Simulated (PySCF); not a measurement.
A survey of ²⁹Si NMR shifts

Gas phase, fast rotation and ring inversion assumed for equivalent nuclei, single conformer, no relativistic terms. Geometry: GFN2-xTB; PBE0/pcSseg-1 with gauge-including orbitals; PySCF 2.14.

Shieldings were converted by a linear fit to measured shifts: ²⁹Si: δ = 279.94 − 0.822σ (rms 8.9 ppm, 72 shifts, 25.8 ppm with the 6 outliers that the fit left out vs TMS, solution or neat liquid). A few per cent of atoms miss by over 2 rms, more outside the fitted compound classes.

Q: Give the ²⁹Si shifts of `CC(C)O[Si@@H](S)C#C[SiH3]`, `P[SiH2][SiH2][C@@H]1CCS1`, `[SiH3][SiH2]O[SiH2]CCl`, `CO[C@@H]1C[Si@@H]1O[SiH3]`, `C=C=C([SiH2]C)[Si@@H](Cl)CC`, `C[C@@]1(C[SiH3])C=C(Cl)C[SiH2]1`, `CCC(=O)O[SiH2][SiH3]`, `C=C(Cl)[C@H]1CCC[SiH2][SiH2]1`, `P[Si@H]1CCC[SiH2]S1`.

A: 
```
                                                            compound                                              environment  δ (ppm)
     [CH3:1][CH:2]([CH3:3])[O:4][Si@@H:5]([SH:6])[C:7]#[C:8][SiH3:9]                        Si5: silicon bonded to C, O, S, H    -36.6
     [CH3:1][CH:2]([CH3:3])[O:4][Si@@H:5]([SH:6])[C:7]#[C:8][SiH3:9]                            Si9: silicon bonded to C, 3 H    -88.1
                [PH2:1][SiH2:2][SiH2:3][C@@H:4]1[CH2:5][CH2:6][S:7]1                        Si3: silicon bonded to C, Si, 2 H    -61.8
                [PH2:1][SiH2:2][SiH2:3][C@@H:4]1[CH2:5][CH2:6][S:7]1                        Si2: silicon bonded to P, Si, 2 H    -84.9
                          [SiH3:1][SiH2:2][O:3][SiH2:4][CH2:5][Cl:6]                        Si2: silicon bonded to O, Si, 2 H    -26.3
                          [SiH3:1][SiH2:2][O:3][SiH2:4][CH2:5][Cl:6]                         Si4: silicon bonded to C, O, 2 H    -31.3
                          [SiH3:1][SiH2:2][O:3][SiH2:4][CH2:5][Cl:6]                           Si1: silicon bonded to Si, 3 H   -105.5
                 [CH3:1][O:2][C@@H:3]1[CH2:4][Si@@H:5]1[O:6][SiH3:7]                            Si7: silicon bonded to O, 3 H    -38.1
                 [CH3:1][O:2][C@@H:3]1[CH2:4][Si@@H:5]1[O:6][SiH3:7]   Si5: silicon bonded to 2 C, O, H, in a 3-membered ring    -71.1
 [CH2:1]=[C:2]=[C:3]([SiH2:4][CH3:5])[Si@@H:6]([Cl:7])[CH2:8][CH3:9]                        Si6: silicon bonded to 2 C, Cl, H     -7.4
 [CH2:1]=[C:2]=[C:3]([SiH2:4][CH3:5])[Si@@H:6]([Cl:7])[CH2:8][CH3:9]                          Si4: silicon bonded to 2 C, 2 H    -35.5
[CH3:1][C@@:2]1([CH2:3][SiH3:4])[CH:5]=[C:6]([Cl:7])[CH2:8][SiH2:9]1    Si9: silicon bonded to 2 C, 2 H, in a 5-membered ring    -23.7
[CH3:1][C@@:2]1([CH2:3][SiH3:4])[CH:5]=[C:6]([Cl:7])[CH2:8][SiH2:9]1                            Si4: silicon bonded to C, 3 H    -71.2
                    [CH3:1][CH2:2][C:3](=[O:4])[O:5][SiH2:6][SiH3:7]                        Si6: silicon bonded to O, Si, 2 H    -27.8
                    [CH3:1][CH2:2][C:3](=[O:4])[O:5][SiH2:6][SiH3:7]                           Si7: silicon bonded to Si, 3 H   -105.0
 [CH2:1]=[C:2]([Cl:3])[C@H:4]1[CH2:5][CH2:6][CH2:7][SiH2:8][SiH2:9]1  Si9: silicon bonded to C, Si, 2 H, in a 6-membered ring    -65.5
 [CH2:1]=[C:2]([Cl:3])[C@H:4]1[CH2:5][CH2:6][CH2:7][SiH2:8][SiH2:9]1  Si8: silicon bonded to C, Si, 2 H, in a 6-membered ring    -75.6
                 [PH2:1][Si@H:2]1[CH2:3][CH2:4][CH2:5][SiH2:6][S:7]1  Si2: silicon bonded to C, P, S, H, in a 6-membered ring     -8.7
                 [PH2:1][Si@H:2]1[CH2:3][CH2:4][CH2:5][SiH2:6][S:7]1   Si6: silicon bonded to C, S, 2 H, in a 6-membered ring    -34.7
```

Run times: 9 timed runs behind this (PBE0/pcSseg-1 NMR shielding; inputs of 15 to 22 atoms) took 33 to 96 s of wall time each (median 67 s), on one thread of various AMD EPYC, Arm Neoverse and Intel Xeon processors. The hosts were shared with other jobs.
